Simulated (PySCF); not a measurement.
A side-by-side comparison of computed properties.

First species: WCp(CF3)(CO)3, C₉H₅F₃O₃W (singlet state).
SMILES: `[O+]#[C-]->[W+]1234(<-[C-]#[O+])(<-[C-]#[O+])(<-[cH]5[cH]->1[cH]->2[cH-]->3[cH]->45)[C](F)(F)F`

Second species: trans-W(AsH3)2(CO)4, C4H6As2O4W (singlet state).
Cartesian coordinates in Å at the PBE0-D3(BJ)/def2-SVP level; atoms count from 1:
```
atom  x, y, z in Å
W1    -0.0064   -0.0022    0.0053
As2   -0.0168   -0.0107    2.5512
H3    -1.3097   -0.1875    3.3228
H4     0.4866    1.1940    3.3217
H5     0.7846   -1.0509    3.3090
As6    0.0202    0.0040   -2.5408
H7    -0.2794   -1.2635   -3.3167
H8     1.2822    0.3776   -3.2930
H9    -0.9200    0.9094   -3.3120
C10    2.0437    0.0005    0.0212
O11    3.1930    0.0076    0.0145
C12   -2.0570    0.0097   -0.0237
O13   -3.2059    0.0221   -0.0342
C14   -0.0043    2.0472    0.0090
O15   -0.0026    3.1966    0.0206
C16   -0.0144   -2.0527    0.0065
O17   -0.0225   -3.2018   -0.0009
```

Levels: B3LYP/def2-SVPD for HOMO energy, LUMO energy, HOMO–LUMO gap and static isotropic polarisability; TDDFT B3LYP/def2-SVPD for lowest singlet excitation; TDA B3LYP/def2-SVPD for lowest triplet excitation (Tamm–Dancoff). Geometries: PBE0-D3(BJ)/def2-SVP. Each species is one conformer at its optimised geometry, gas phase (atoms past krypton carry core potentials, spin–orbit coupling is left out); the electronic structure was computed with PySCF and density fitting.

Values for the first species:

```
HOMO energy                              : -6.65 eV
LUMO energy                              : -2.23 eV
HOMO–LUMO gap                            : 4.42 eV
Lowest singlet excitation                : 3.39 eV
Lowest triplet excitation (Tamm–Dancoff) : 2.93 eV
Static isotropic polarisability          : 151.0 au
```

Problem. Estimate the same properties for the second species, and the change in each.

Solution. 
```json
{"property": "HOMO energy", "first": "-6.65 eV", "second": "-5.98 eV", "second less first": "+0.67 eV"}
{"property": "LUMO energy", "first": "-2.23 eV", "second": "-1.90 eV", "second less first": "+0.33 eV"}
{"property": "HOMO–LUMO gap", "first": "4.42 eV", "second": "4.08 eV", "second less first": "-0.34 eV"}
{"property": "lowest singlet excitation", "first": "3.39 eV", "second": "3.19 eV", "second less first": "-0.20 eV"}
{"property": "lowest triplet excitation (Tamm–Dancoff)", "first": "2.93 eV", "second": "2.76 eV", "second less first": "-0.17 eV"}
{"property": "static isotropic polarisability", "first": "151.0 au", "second": "183.8 au", "second less first": "+32.8 au"}
```

On the first: The polarisability is 22.38 Å³ as a volume (1 au = 0.148185 Å³). No computed singlet falls in the visible range (750 to 380 nm, 1.65 to 3.26 eV); S1 lies 0.13 eV above its blue end. Atoms past krypton carry effective core potentials; spin–orbit coupling is left out.

On the second: 2 of the 10 computed singlets lie in the visible range (750 to 380 nm, 1.65 to 3.26 eV), with an oscillator strength of 0.009 in sum. The principal polarisabilities are 176.7, 176.8 and 197.9 au; their mean is the isotropic value. Atoms past krypton carry effective core potentials; spin–orbit coupling is left out.

Run times: of two timed runs behind this (TDDFT B3LYP/def2-SVPD; inputs of 17 to 21 atoms), the shorter needed 74 s of wall time and the longer 3.6 min, on 2 threads of Intel Xeon 6975P-C or Intel Xeon Platinum 8259CL. The hosts were shared with other jobs, which can slow a run.
